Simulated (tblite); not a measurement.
Task: Give a GFN2-xTB geometry of `CC(=O)OC[C@H]([SiH3])C#N`.

Result: 
```xyz
18
C5H9NO2Si angstrom
C      2.6815    1.1627   -0.5284
C      1.9380    0.0053    0.0784
O      2.3518   -0.7285    0.9325
O      0.7095   -0.1075   -0.4529
C     -0.1380   -1.1264    0.0729
C     -1.5063   -0.9166   -0.5591
Si    -1.7540    0.9796   -0.8348
C     -2.5386   -1.4459    0.2736
N     -3.3706   -1.8433    0.9519
H      2.3187    1.3602   -1.5320
H      3.7463    0.9497   -0.5347
H      2.5094    2.0435    0.0875
H     -0.1869   -1.0238    1.1634
H      0.2908   -2.1096   -0.1527
H     -1.5577   -1.4196   -1.5283
H     -3.1833    1.1740   -1.0785
H     -0.9796    1.3680   -2.0094
H     -1.3399    1.6844    0.3743
```

Any rigid rotation of these coordinates is as good. Atoms count from 1 in this order. The C–O distances run from 1.200 Å (C2=O3, drawn double) to 1.426 Å (O4–C5, drawn single), a spread of 0.226 Å. Si7 (SiH3 silicon) is tetrahedral (angles from 106.2° to 112.8°). Of the pairs four or more bonds apart, O3···H13 is among the closest relative to their van der Waals radii: 2.57 Å, 94 % of the sum of Bondi's values. The C–C distances run from 1.428 Å (C6–C8, drawn single) to 1.522 Å (C5–C6, drawn single), a spread of 0.094 Å.

Bonds between heavy atoms (Å): C1–C2 1.503, C2=O3 1.200, C2–O4 1.343, O4–C5 1.426, C5–C6 1.522, C6–Si7 1.932, C6–C8 1.428, C8≡N9 1.145.

Computed geometry: GFN2-xTB, gas phase.

Point group: C1 (no symmetry element, even within 0.4 Å). Its lowest GFN2-xTB frequency is 16i cm⁻¹, too small to tell a flat minimum from a shallow saddle. One conformer, not necessarily the lowest (C1–C2–O4–C5 -177°, C2–O4–C5–C6 173°, O4–C5–C6–Si7 -33°).

Wall time of the runs with 18 atoms in the input: GFN2-xTB harmonic vibrations run, 2.2 s; GFN2-xTB geometry optimisation, 3.3 s. They ran on one thread of Intel Xeon at 2.5 GHz. Each time covers all that its run computed. The hosts were shared, so the times are rough.
